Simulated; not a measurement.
Reactions of CH4BFOSi (`FC1([SiH3])BO1`).

Program: an electronic-structure code. Geometries: PBE0-D4/def2-TZVP. ΔE: electronic, gas phase. CCSD(T)/CBS adds triple-zeta CCSD(T) − MP2 to the extrapolated MP2 energy (def2 sets, frozen cores). This one scheme is used for every species, atoms too. DFT in def2-TZVPP. B3LYP here is the variant with VWN-RPA as its local correlation; programs differ in this. No spin–orbit coupling; open shells (•) take unrestricted orbitals. Spin–orbit coupling would lower the free atoms: a little for B, C, F, O, Si. def2 core potentials past Kr. For Br, Ge, Sn outer-core shells are correlated without core-valence functions, so the limit isn't a true one: a few kJ/mol of doubt a bond, and 10 to 20 or more in all where bonds break to atoms. Scalar relativity is left out up to krypton. One conformer a species, not always the lowest.

```tsv
reaction	B2PLYP (kJ/mol)	B3LYP-D4 (kJ/mol)	CCSD(T)/CBS(def2) (kJ/mol)
`FC1([SiH3])BO1` + HBr → `FC1(Br)BO1` + SiH₄	42	42	45
`FC1([SiH3])BO1` + NH₃ → `NC1(F)BO1` + SiH₄	9	10	16
`FC1([SiH3])BO1` + `OBCl` → `[SiH3]OBCl` + `FC1BO1`	-100	-97	-98
`FC1([SiH3])BO1` + `O=[CH][GeH3]` → `O=[CH][GeH2][SiH3]` + `FC1BO1`	-34	-34	-35
`FC1([SiH3])BO1` → `FC1BO1` + `[SiH2]`	217	219	222
`FC1([SiH3])BO1` → B• + C• + F• + 4 H• + O• + Si•	3252	3283	3276
`FC1([SiH3])BO1` + `C[S][Sn][OH]` → `C[S][Sn][O][SiH3]` + `FC1BO1`	-125	-122	-122
`FC1([SiH3])BO1` + `NB(O)Cl` → `NB(Cl)O[SiH3]` + `FC1BO1`	-97	-95	-95
`FC1([SiH3])BO1` + `OCCO` → `OCCO[SiH3]` + `FC1BO1`	-106	-103	-102
`FC1([SiH3])BO1` + H₂ → `[SiH3]C1BO1` + H–F	-90	-83	-98
```

Largest T1 diagnostic: 0.016, for `C[S][Sn][OH]`.

Wall times of runs on species here (2 to 13 atoms): PBE0-D4/def2-TZVPP single point (21 runs), 0.05 to 8 s each on 2 to 4 threads, plus one NVIDIA H100 GPU for one of the runs; PBE0-D4/def2-TZVP vibrational analysis (17 runs), 0.15 s to 3.2 min each on 2 to 4 threads. They ran on various AMD EPYC, Arm Neoverse and Intel Xeon processors (where recorded). Some hosts and some GPUs were shared, and the program was a development build.
